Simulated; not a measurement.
Reaction (substitution at a C–Zn bond): `B[CH2][Zn][CH3]` + `C=N` → `BCN=C` + `[CH3][ZnH]`

Program: an electronic-structure code. Geometries: PBE0-D4/def2-TZVP. ΔE: electronic, gas phase. CCSD(T)/CBS is the MP2 limit (def2-TZVPP, def2-QZVPP) plus CCSD(T) − MP2 in def2-TZVPP, frozen cores. This one scheme is used for every species. Functionals use def2-TZVPP. Scalar relativity is left out up to krypton. One conformer a species, not always the lowest.

`B[CH2][Zn][CH3]`:

```xyz
11

B    -0.337    2.045   -0.087
C    -0.626    1.153    1.080
Zn    0.041   -0.471    0.116
C     0.649   -2.131   -0.679
H    -1.148    2.198   -0.962
H     0.749    2.542   -0.228
H     0.015    1.176    1.964
H    -1.656    0.873    1.317
H     1.737   -2.135   -0.779
H     0.216   -2.260   -1.674
H     0.360   -2.990   -0.068
```

`C=N`:

Z-matrix (Å, degrees):
```
C
N 1 1.261
H 1 1.096 2 124.9
H 1 1.092 2 118.8 3 -180.0
H 2 1.021 1 111.0 3 -0.0
```

`BCN=C`:

Z-matrix (Å, degrees):
```
C
N 1 1.437
B 1 1.553 2 116.1
H 1 1.107 2 108.4 3 113.2
H 1 1.105 2 113.7 3 -130.9
C 2 1.257 1 118.3 3 120.4
H 3 1.197 1 117.9 2 -174.2
H 3 1.194 1 121.9 2 8.2
H 6 1.100 2 123.3 1 1.3
H 6 1.089 2 119.4 1 -178.7
```

`[CH3][ZnH]`:

```xyz
6

C    -0.474    0.469   -0.238
Zn    0.825   -0.817    0.415
H    -1.456    0.006   -0.365
H    -0.585    1.304    0.459
H    -0.169    0.879   -1.205
H     1.859   -1.841    0.934
```

| species | r2SCAN energy (Eh) |
| --- | --- |
| `B[CH2][Zn][CH3]` | -1884.60837 |
| `C=N` | -94.60833 |
| `BCN=C` | -159.32017 |
| `[CH3][ZnH]` | -1819.86103 |

Question: Work out ΔE.

Answer: ΔE = (-159.32017) + (-1819.86103) − (-1884.60837) − (-94.60833) = 0.03550 Eh = +93.2 kJ/mol. CCSD(T)/CBS gives +100.1 kJ/mol.

Largest T1 diagnostic among the species: 0.014.

In def2-TZVPP, CCSD(T) changes the Hartree–Fock value by +22.9 kJ/mol (the triples alone add +3.5 kJ/mol) and MP2 changes it by +28.2 kJ/mol.

Wall times of runs on species here (5 to 11 atoms): PBE0-D4/def2-TZVPP single point (4 runs), 0.8 to 2.8 s each on 2 to 4 threads; PBE0-D4/def2-TZVP relaxation (4 runs), 3.7 to 43 s each on 2 to 4 threads; PBE0-D4/def2-TZVP vibrational analysis (3 runs), 11 s to 2.1 min each on 2 to 4 threads; CCSD(T)/def2-QZVPP single point, 21 s on 2 threads; MP2/def2-QZVPP single point, 26 s on 2 threads; CCSD(T)/def2-TZVPP single point (2 runs), 2.5 to 77 s each on 2 threads. They ran on various Arm Neoverse and Intel Xeon processors (where recorded). Some hosts were shared with other jobs. The program was a development build.
